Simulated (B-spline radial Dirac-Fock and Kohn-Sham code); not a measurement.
Scattering functions of Sr¹³⁺

System: strontium as Sr¹³⁺, [Ar] 3d7.

Calculated with a radial atomic solver, using relativistic Hartree-Fock (Dirac-Fock) wave functions, averaged over the configuration. f₀ is the Fourier transform of the spherical electron density, S the Waller-Hartree incoherent function, and s = sin θ/λ.

| s (Å⁻¹) | f₀ | S |
| --- | --- | --- |
| 0 | 25.000 | 0.000 |
| 0.06 | 24.894 | 0.095 |
| 0.08 | 24.813 | 0.169 |
| 0.1 | 24.708 | 0.263 |
| 0.12 | 24.582 | 0.377 |
| 0.15 | 24.351 | 0.583 |
| 0.18 | 24.074 | 0.830 |
| 0.22 | 23.635 | 1.217 |
| 0.27 | 22.987 | 1.782 |
| 0.33 | 22.083 | 2.558 |
| 0.4 | 20.893 | 3.561 |
| 0.49 | 19.222 | 4.933 |
| 0.61 | 16.910 | 6.783 |
| 0.74 | 14.509 | 8.676 |
| 0.91 | 11.799 | 10.857 |
| 1.12 | 9.310 | 13.058 |
| 1.37 | 7.448 | 15.078 |
| 1.68 | 6.173 | 16.933 |
| 2.07 | 5.215 | 18.637 |
| 2.53 | 4.281 | 20.116 |
| 3.11 | 3.226 | 21.432 |
| 3.81 | 2.290 | 22.437 |
| 4.67 | 1.642 | 23.161 |

f₀ starts at the number of electrons, 25, and has fallen to half at s ≈ 0.87 Å⁻¹. The sum of ⟨r²⟩ over the electrons is 3.991 bohr².
